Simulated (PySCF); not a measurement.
Compound: C₅H₁₁OSi (doublet state).
SMILES with atom numbers: `[CH2:1][SiH:2]1[CH2:3][CH2:4][O:5][CH2:6][CH2:7]1` (hydrogens: H8, H9 on C1; H10 on Si2; H11, H12 on C3; H13, H14 on C4; H15, H16 on C6; H17, H18 on C7)

Structure used (GFN2-xTB), in Å, numbered top down from 1:
```
atom  x, y, z in Å
C1     2.671    0.717    0.056
Si2    0.944    0.363    0.563
C3    -0.331    1.369   -0.455
C4    -1.711    0.728   -0.340
O5    -1.753   -0.616   -0.759
C6    -1.118   -1.518    0.115
C7     0.405   -1.419    0.107
H8     3.020    0.608   -0.956
H9     3.417    1.050    0.753
H10    0.727    0.594    2.001
H11   -0.393    2.404   -0.123
H12   -0.037    1.379   -1.504
H13   -2.070    0.804    0.700
H14   -2.426    1.245   -0.988
H15   -1.494   -1.369    1.141
H16   -1.436   -2.509   -0.226
H17    0.812   -2.157    0.796
H18    0.766   -1.668   -0.891
```

The hyperfine couplings belong to this conformer and change with its torsions.

Method: PySCF 2.14.0, UKS B3LYP, pcH-1 on C H O Si, non-relativistic, mean-field spin-orbit, GIAO. The structure is a single GFN2-xTB conformer in the gas phase; no vibrational or solvent corrections. A GFN2-xTB geometry isn't a minimum of the functional, and hyperfine couplings can be far from their values at a DFT geometry. The SCF solution wasn't tested for stability.

The isotropic 13C couplings, averaged over equivalent nuclei, are +77.8, +32.4, +2.7 MHz. Assign them to C1; C3/C7; C4/C6.

| site | a_iso (MHz) | ρ(0) (bohr⁻³) | position | distance from C1 (Å) | spin population | largest \|T\| (MHz) |
| --- | --- | --- | --- | --- | --- | --- |
| C1 | +77.8 | +0.0693 | largest spin population | 0.00 | +1.04 | 150.3 |
| C3/C7 | +32.4 | +0.0288 | 2 bonds from C1 | 3.11 | +0.04 | 7.6 |
| C4/C6 | +2.7 | +0.0024 | 3 bonds from C1 | 4.40 | 0.00 | 1.6 |

ρ(0) is the spin density at the nucleus and T the dipolar tensor; a_iso includes a spin–orbit part; entries for several nuclei are means. The largest Mulliken spin population is on C1 (+1.04). The angles at C1 add up to 360.0°, so it is planar; its axial dipolar tensor and the negative couplings of its protons fit spin in a p orbital normal to that plane.

Examples of negative spin density at the nucleus (bohr⁻³): Si2 (-0.0547) and H8/H9 (-0.0128).

Means are taken over nuclei equivalent by connectivity, which assumes that they swap fast.

Time and hardware: the PySCF run behind this (18 atoms in its input) needed 1.8 min of wall time on one thread of Arm Neoverse V1, with a peak memory of 0.97 GiB. The host was shared, so the time is rough.
